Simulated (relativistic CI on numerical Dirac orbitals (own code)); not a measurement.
# Calculated levels, Hs¹⁰⁵⁺

These numbers are calculated, not measured: Dirac-Coulomb-Breit CI, KLI orbitals optimised for each configuration, a model potential for QED, unscaled Slater integrals (own radial code, finite nucleus).

Configurations in the expansion (outside the closed core 1s2): 2s, 2p, 3s, 3p, 3d, 4s, 4p, 4d, 4f, 5s, 5p, 5d, 5f, 5g, 6s, 6p, 6d. Levels of other configurations are missing.

The lowest level is 2s 2S_1/2, with 100 % of that term; Hund's rules for 2s give 2S with J = 1/2, in agreement.

```csv
No.,Configuration,Term,J,E (10³ cm⁻¹),%,Landé g,jj configuration (%)
1,2s,2S,1/2,0,100,1.873,2s (100)
2,2p,2P°,1/2,2651,100,0.536,2p1/2 (100)
3,2p,2P°,3/2,79668,100,1.251,2p3/2 (100)
4,3s,2S,1/2,232331,100,1.948,3s (100)
5,3p,2P°,1/2,232942,100,0.611,3p1/2 (100)
6,3p,2P°,3/2,255987,100,1.296,3p3/2 (100)
7,3d,2D,3/2,256033,100,0.762,3d3/2 (100)
8,3d,2D,5/2,261124,100,1.166,3d5/2 (100)
9,4s,2S,1/2,309704,100,1.973,4s (100)
10,4p,2P°,1/2,309933,100,0.636,4p1/2 (100)
11,4p,2P°,3/2,319472,100,1.313,4p3/2 (100)
12,4d,2D,3/2,319495,100,0.779,4d3/2 (100)
13,4f,2F°,5/2,321665,100,0.837,4f5/2 (100)
14,4d,2D,5/2,321670,100,1.181,4d5/2 (100)
15,4f,2F°,7/2,322676,100,1.124,4f7/2 (100)
16,5s,2S,1/2,344001,100,1.984,5s (100)
17,5p,2P°,1/2,344111,100,0.647,5p1/2 (100)
18,5p,2P°,3/2,348904,100,1.321,5p3/2 (100)
19,5d,2D,3/2,348916,100,0.786,5d3/2 (100)
20,5f,2F°,5/2,350029,100,0.844,5f5/2 (100)
21,5d,2D,5/2,350032,100,1.188,5d5/2 (100)
22,5g,2G,7/2,350550,100,0.876,5g7/2 (100)
23,5f,2F°,7/2,350551,100,1.131,5f7/2 (100)
24,5g,2G,9/2,350854,100,1.099,5g9/2 (100)
25,6s,2S,1/2,362042,100,1.990,6s (100)
26,6p,2P°,1/2,362103,100,0.653,6p1/2 (100)
27,6p,2P°,3/2,364834,100,1.325,6p3/2 (100)
28,6d,2D,3/2,364841,100,0.790,6d3/2 (100)
29,6d,2D,5/2,365486,100,1.192,6d5/2 (100)
```

Energies count from the lowest computed level; ° marks odd parity. Filled j subshells are mostly left out of the jj labels.

The mean weight of the leading LS term, summed over parents, in these 29 levels is 100 %, and that of the leading jj configuration (from the same eigenvectors) 100 %.

At this charge energies of transitions that change n are usually good to better than 1 %, and those within a shell (Δn = 0) to a few per cent.

The calculation behind this took 1.3 s on one thread (processor not recorded).
